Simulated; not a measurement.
Molecular dynamics of BFH4O2

Input:

```yaml
crystal:
  periodic: [false, false, false]
  atoms:
    - { symbol: B, position_ang: [0.007563, 0.059405, 0.068938] }
    - { symbol: O, position_ang: [-0.013751, -0.039878, 1.600036] }
    - { symbol: H, position_ang: [-0.758004, -0.564391, 1.929579] }
    - { symbol: H, position_ang: [1.112741, 8.8e-05, -0.392114] }
    - { symbol: O, position_ang: [-1.017948, -0.52339, -0.621767] }
    - { symbol: H, position_ang: [-1.905626, -0.331788, -0.296187] }
    - { symbol: F, position_ang: [-0.332675, 1.711491, 0.380509] }
    - { symbol: H, position_ang: [-0.266701, 1.144161, 1.372604] }
basis:
  gaussian: { orbitals: def2-SVP }
hamiltonian:
  xc: b3lyp
  dispersion: d4
md:
  timestep: 0.5
  n_steps: 200
  ensemble: nve
  temperature: 300.0
  initial_velocities: maxwell_boltzmann
  seed: 11178
```

Command:

```bash
$ dft run input.yaml --threads 2 --pin off --max-ram 3072MiB --backend cpu --events-out ev --progress --plain --runs-dir out
```

It starts at the highest image of a converged band. Of that band: The profile has 2 maxima (images 3, 5) with wells between them (image 4): this band takes more than one step, which may be the mechanism or a detour left from its start path. A vibrational analysis at the climbing image gives one clearly imaginary mode, 961i cm⁻¹: a first-order saddle point.

Output, in part (step lines, the closing report, with atoms numbered from 0):

```
md step     0: t =     0.00 fs  T =   300.0 K  F+E_penalty+E_count = -7548.80962589 eV  E_kin = 0.232668 eV  conserved = -7548.57695789 eV  (24 SCF iters)
[... lines left out ...]
Total energy: -7549.11563368 eV, -277.4248825634 hartree
Atom 0 at    -0.018920     0.710503    -0.460839 Å, force    -1.355583    -2.778052     0.338808 eV/Å
Atom 1 at     0.138413    -0.840338     2.657227 Å, force    -0.378393    -0.737557    -2.148620 eV/Å
Atom 2 at    -0.591709    -1.484875     2.668716 Å, force     0.348091     0.392149     0.173081 eV/Å
Atom 3 at     1.236129     0.375840    -0.396371 Å, force    -1.935795     0.644064    -0.105798 eV/Å
Atom 4 at    -1.023357    -0.300844    -0.489202 Å, force     2.657157     0.476624    -0.115216 eV/Å
Atom 5 at    -1.916453    -0.230547    -0.839278 Å, force     0.075811     0.756004     0.134316 eV/Å
Atom 6 at    -0.484408     1.940986    -0.444744 Å, force     0.536670     0.805181    -0.146134 eV/Å
Atom 7 at     0.268957    -0.547623     3.532478 Å, force     0.052043     0.441588     1.869564 eV/Å
Dipole moment:    -0.392685    -0.166631     0.227543 e Å
```

The steps, from the saved trajectory:

```json
{"time (fs)": "0", "T (K)": "300", "potential energy less start (eV)": "0.000", "conserved less start (meV/atom)": "0.00"}
{"time (fs)": "3", "T (K)": "239", "potential energy less start (eV)": "0.048", "conserved less start (meV/atom)": "0.05"}
{"time (fs)": "6", "T (K)": "207", "potential energy less start (eV)": "0.072", "conserved less start (meV/atom)": "0.05"}
{"time (fs)": "9", "T (K)": "259", "potential energy less start (eV)": "0.032", "conserved less start (meV/atom)": "0.06"}
{"time (fs)": "12", "T (K)": "433", "potential energy less start (eV)": "-0.103", "conserved less start (meV/atom)": "0.02"}
{"time (fs)": "15", "T (K)": "661", "potential energy less start (eV)": "-0.280", "conserved less start (meV/atom)": "-0.03"}
{"time (fs)": "18", "T (K)": "852", "potential energy less start (eV)": "-0.428", "conserved less start (meV/atom)": "0.07"}
{"time (fs)": "21", "T (K)": "1183", "potential energy less start (eV)": "-0.685", "conserved less start (meV/atom)": "-0.08"}
{"time (fs)": "24", "T (K)": "1287", "potential energy less start (eV)": "-0.767", "conserved less start (meV/atom)": "-0.20"}
{"time (fs)": "27", "T (K)": "867", "potential energy less start (eV)": "-0.439", "conserved less start (meV/atom)": "0.08"}
{"time (fs)": "30", "T (K)": "800", "potential energy less start (eV)": "-0.388", "conserved less start (meV/atom)": "0.05"}
{"time (fs)": "33", "T (K)": "1235", "potential energy less start (eV)": "-0.727", "conserved less start (meV/atom)": "-0.24"}
{"time (fs)": "36", "T (K)": "1174", "potential energy less start (eV)": "-0.678", "conserved less start (meV/atom)": "0.01"}
{"time (fs)": "39", "T (K)": "940", "potential energy less start (eV)": "-0.496", "conserved less start (meV/atom)": "0.05"}
{"time (fs)": "42", "T (K)": "906", "potential energy less start (eV)": "-0.470", "conserved less start (meV/atom)": "-0.05"}
{"time (fs)": "45", "T (K)": "1004", "potential energy less start (eV)": "-0.546", "conserved less start (meV/atom)": "-0.02"}
{"time (fs)": "48", "T (K)": "1037", "potential energy less start (eV)": "-0.571", "conserved less start (meV/atom)": "0.08"}
{"time (fs)": "51", "T (K)": "1133", "potential energy less start (eV)": "-0.646", "conserved less start (meV/atom)": "-0.10"}
{"time (fs)": "54", "T (K)": "1091", "potential energy less start (eV)": "-0.614", "conserved less start (meV/atom)": "0.01"}
{"time (fs)": "57", "T (K)": "1187", "potential energy less start (eV)": "-0.688", "conserved less start (meV/atom)": "0.01"}
{"time (fs)": "60", "T (K)": "1136", "potential energy less start (eV)": "-0.649", "conserved less start (meV/atom)": "-0.05"}
{"time (fs)": "63", "T (K)": "990", "potential energy less start (eV)": "-0.535", "conserved less start (meV/atom)": "-0.04"}
{"time (fs)": "66", "T (K)": "948", "potential energy less start (eV)": "-0.502", "conserved less start (meV/atom)": "0.05"}
{"time (fs)": "69", "T (K)": "1034", "potential energy less start (eV)": "-0.570", "conserved less start (meV/atom)": "-0.06"}
{"time (fs)": "72", "T (K)": "929", "potential energy less start (eV)": "-0.489", "conserved less start (meV/atom)": "-0.06"}
{"time (fs)": "75", "T (K)": "856", "potential energy less start (eV)": "-0.431", "conserved less start (meV/atom)": "0.03"}
{"time (fs)": "78", "T (K)": "945", "potential energy less start (eV)": "-0.501", "conserved less start (meV/atom)": "-0.03"}
{"time (fs)": "81", "T (K)": "1044", "potential energy less start (eV)": "-0.578", "conserved less start (meV/atom)": "-0.12"}
{"time (fs)": "84", "T (K)": "986", "potential energy less start (eV)": "-0.533", "conserved less start (meV/atom)": "-0.12"}
{"time (fs)": "87", "T (K)": "732", "potential energy less start (eV)": "-0.334", "conserved less start (meV/atom)": "0.11"}
{"time (fs)": "90", "T (K)": "965", "potential energy less start (eV)": "-0.517", "conserved less start (meV/atom)": "-0.17"}
{"time (fs)": "93", "T (K)": "1060", "potential energy less start (eV)": "-0.590", "conserved less start (meV/atom)": "-0.04"}
{"time (fs)": "96", "T (K)": "1079", "potential energy less start (eV)": "-0.605", "conserved less start (meV/atom)": "-0.12"}
{"time (fs)": "99", "T (K)": "727", "potential energy less start (eV)": "-0.331", "conserved less start (meV/atom)": "0.07"}
```

The run went to its last step. The conserved energy stayed within 0.24 meV per atom of its start (net change 0.093 meV per atom), so the integration is sound. The kinetic energy rose, since the run started high on the potential surface and went downhill. It ends in pieces (BFH2O + H2O), so much of that is their flight and rotation, not heat. A run of 0.1 ps of so small a system gives no equilibrium averages. The orbitals stay closed-shell, which can raise the energy where a bond breaks towards radicals; this wasn't checked here.

Between its relaxed ends the band would form B1–F7, O2–H8 and break B1–O2, F7–H8. These pairs go: B1–F7 1.72 → 1.32 Å, O2–H8 1.23 → 0.93 Å, B1–O2 1.53 → 3.49 Å, F7–H8 1.14 → 4.75 Å. In the last frame they stand as after the step (other bonds may differ from the relaxed reactants and products). It ends as BFH2O + H2O. Pairs count as bonded within 1.25 times the sum of covalent radii (0.12 Å more for H–H).

Last frame:

```xyz
8
Properties=species:S:1:pos:R:3
B -0.019 0.711 -0.461
O 0.138 -0.840 2.657
H -0.592 -1.485 2.669
H 1.236 0.376 -0.396
O -1.023 -0.301 -0.489
H -1.917 -0.231 -0.839
F -0.484 1.941 -0.445
H 0.269 -0.548 3.533
```

Time of the run: 4.2 min on 2 threads of Arm Neoverse V1, with other jobs on the host, peak memory 0.16 GiB.
